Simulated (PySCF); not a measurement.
Members of one series of related molecules.

All values: B3LYP/def2-SVPD (PySCF) at PBE0-D3(BJ)/def2-SVP geometries, gas phase, one conformer each. Core orbitals are frozen in the response; Δα² is half the sum of the squared differences of the principal polarisabilities. The calculation is non-relativistic, for arsenic too.

Question: Rank by polarisability anisotropy Δα, highest first.
A. CoCp(C2H4)2, `[CH2]1=[CH2]->[Co+]<-123456(<-[CH2]=[CH2]->2)<-[cH]1[cH]->3[cH]->4[cH-]->5[cH]->61`
B. CoCp(CNMe)2, `C[N+]#[C-]->[Co+]1234(<-[C-]#[N+]C)<-[cH]5[cH]->1[cH]->2[cH-]->3[cH]->45`
C. CoCp(AsH3)2, `[AsH3]->[Co+]1234(<-[AsH3])<-[cH]5[cH]->1[cH]->2[cH-]->3[cH]->45`
D. CoCp(CS)2, `[S+]#[C-]->[Co+]1234(<-[C-]#[S+])<-[cH]5[cH]->1[cH]->2[cH-]->3[cH]->45`

Answer: D (12.95 Å³), B (11.16 Å³), C (7.29 Å³), A (4.28 Å³).

Question: Rank by mean static polarisability, highest first.
A. CoCp(C2H4)2, `[CH2]1=[CH2]->[Co+]<-123456(<-[CH2]=[CH2]->2)<-[cH]1[cH]->3[cH]->4[cH-]->5[cH]->61`
B. CoCp(CS)2, `[S+]#[C-]->[Co+]1234(<-[C-]#[S+])<-[cH]5[cH]->1[cH]->2[cH-]->3[cH]->45`
C. CoCp(AsH3)2, `[AsH3]->[Co+]1234(<-[AsH3])<-[cH]5[cH]->1[cH]->2[cH-]->3[cH]->45`

Answer: B (23.72 Å³), C (22.46 Å³), A (18.92 Å³).

Question: Rank by dipole moment, lowest first.
A. `[S+]#[C-]->[Co+]1234(<-[C-]#[S+])<-[cH]5[cH]->1[cH]->2[cH-]->3[cH]->45` (CoCp(CS)2)
B. `[CH2]1=[CH2]->[Co+]<-123456(<-[CH2]=[CH2]->2)<-[cH]1[cH]->3[cH]->4[cH-]->5[cH]->61` (CoCp(C2H4)2)
C. `C[N+]#[C-]->[Co+]1234(<-[C-]#[N+]C)<-[cH]5[cH]->1[cH]->2[cH-]->3[cH]->45` (CoCp(CNMe)2)
D. `[AsH3]->[Co+]1234(<-[AsH3])<-[cH]5[cH]->1[cH]->2[cH-]->3[cH]->45` (CoCp(AsH3)2)

Answer: B (0.61 D), D (1.39 D), A (1.79 D), C (4.29 D).

All values together:

```csv
SMILES,formula,μ (D),HOMO (eV),LUMO (eV),α (Å³),Δα (Å³),electrons,α per electron (Å³)
[AsH3]->[Co+]1234(<-[AsH3])<-[cH]5[cH]->1[cH]->2[cH-]->3[cH]->45,C5H11As2Co,1.39,-4.41,-1.01,22.46,7.29,134,0.168
[S+]#[C-]->[Co+]1234(<-[C-]#[S+])<-[cH]5[cH]->1[cH]->2[cH-]->3[cH]->45,C7H5CoS2,1.79,-5.81,-2.02,23.72,12.95,106,0.224
C[N+]#[C-]->[Co+]1234(<-[C-]#[N+]C)<-[cH]5[cH]->1[cH]->2[cH-]->3[cH]->45,C9H11CoN2,4.29,-4.30,0.10,23.71,11.16,106,0.224
[CH2]1=[CH2]->[Co+]<-123456(<-[CH2]=[CH2]->2)<-[cH]1[cH]->3[cH]->4[cH-]->5[cH]->61,C9H13Co,0.61,-5.63,-1.00,18.92,4.28,94,0.201
```

Conformers: `[AsH3]->[Co+]1234(<-[AsH3])<-[cH]5[cH]->1[cH]->2[cH-]->3[cH]->45` (singlet state); `[S+]#[C-]->[Co+]1234(<-[C-]#[S+])<-[cH]5[cH]->1[cH]->2[cH-]->3[cH]->45` (singlet state); `C[N+]#[C-]->[Co+]1234(<-[C-]#[N+]C)<-[cH]5[cH]->1[cH]->2[cH-]->3[cH]->45` (singlet state); `[CH2]1=[CH2]->[Co+]<-123456(<-[CH2]=[CH2]->2)<-[cH]1[cH]->3[cH]->4[cH-]->5[cH]->61` (singlet state).

Time and hardware: 4 timed runs behind this (TDDFT B3LYP/def2-SVPD; inputs of 15 to 23 atoms) needed 57 s to 2.1 min of wall time each, on 2 threads of various AMD EPYC and Intel Xeon processors. The hosts were shared with other jobs.
